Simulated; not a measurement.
Question: U4+, 88 electrons, occupied as [Xe] 4f14 5d10 5f4 6p6 (not the ground configuration). Method: scalar-relativistic Kohn-Sham, r2SCAN, spin-unpolarised, spherical densities, finite nucleus; meta-GGA in the generalised Kohn-Sham scheme; Fermi nuclear charge, rms radius 5.8571 fm; computed with a radial shooting solver on a logarithmic mesh with Libxc functionals. Some entries of the table are withheld. Estimate them.

| orbital | occ. | eigenvalue (Ry) | r(max) (bohr) | <r^2> (bohr^2) |
|---|---|---|---|---|
| 1s | 2 | -8532.385 | 0.008129 | 0.0002620 |
| 2s | 2 | -1600.342 | 0.04830 | 0.003912 |
| 2p | 6 | -1330.718 | 0.04126 | 0.003497 |
| 3s | 2 | -407.1718 | 0.1366 | 0.02502 |
| 3p | 6 | -332.0379 | (1) | 0.02684 |
| 3d | 10 | -266.4924 | 0.1141 | 0.02238 |
| 4s | 2 | -106.4022 | 0.3044 | 0.1156 |
| 4p | 6 | -81.76591 | 0.3251 | 0.1347 |
| 4d | 10 | -56.77427 | 0.3283 | 0.1473 |
| 4f | 14 | -30.32594 | 0.2862 | 0.1473 |
| 5s | 2 | -25.78651 | 0.6346 | 0.5003 |
| 5p | 6 | -18.20168 | 0.7040 | 0.6344 |
| 5d | 10 | (2) | 0.7957 | 0.8842 |
| 6s | 0 | -6.19802 | 1.351 | 2.373 |
| 6p | 6 | -4.29422 | 1.592 | 3.374 |
| 5f | 4 | -2.82748 | 1.048 | 2.163 |
| 6d | 0 | -2.36831 | 2.069 | 6.065 |

Answer: 
(1) 3p r(max) (bohr): 0.1394
(2) 5d eigenvalue (Ry): -10.09516

The run behind this took 0.2 s of wall time on one thread (processor not recorded).
